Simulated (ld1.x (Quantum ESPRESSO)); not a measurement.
## PBE TM dataset for tantalum, fully relativistic all-electron reference.

ld1.x (Quantum ESPRESSO) 7.5 input, shortened:

```
&input
   title='Ta', zed=73., rel=2, dft='PBE', iswitch=3,
   config='[Xe] 4f14 5d3 6s2 6p0', rel_dist='average'
 /
 &inputp
   pseudotype=2, tm=.true., lloc=-2, rcloc=2.15,
   nlcc=.false.
 /
3
5S  1  0   2.00   0.00  1.45  1.45  0.0
5P  2  1   6.00   0.00  1.50  1.50  0.0
5D  3  2   3.00   0.00  2.50  2.50  0.0
 &test
   configts(1)='5s2 5p6 5d3 6s2 6p0'
 /
```

Open shells are filled in proportion to 2j + 1 (rel_dist='average').

Occupied shells without a wave of their own: 6s. They enter only through the test configuration that unscreens the potential.

Question: Estimate the cutoffs (Ry, on a coarse ladder) from which the occupation-weighted sum of valence levels, in a spherical-Bessel basis at the reference potential, stays within 10 and 1 mRy of its value at 400 Ry.

Answer: 80 Ry and 140 Ry.

Question: What does a ghost test show?

Answer: No extra level below or beside the all-electron valence levels (s, p1/2, p3/2, d3/2, d5/2, f tested).

Question: Which valence shell sets the plane-wave cutoff?

Answer: 5s: its level needs 100 Ry to come within 1 mRy, against 80 Ry for 5p.

Question: Tests: 5s2 5p6 5d3 6s1 6p0; 5s2 5p6 5d3 6s0 6p0; 5s2 5p6 5d2 6s0 6p0; 5s2 5p6 5d2 6s2 6p0; 5s2 5p6 5d2 6s2 6p1; 5s2 5p6 5d3 6s1.5 6p0; 5s2 5p6 5d1 6s0 6p0. Which has the largest error in its energy relative to the reference configuration, and how large is it?

Answer: 5s2 5p6 5d1 6s0 6p0, with +299 meV (all-electron minus pseudo) on +82.05 eV.

The run behind this took 3.2 s on one thread (processor not recorded).
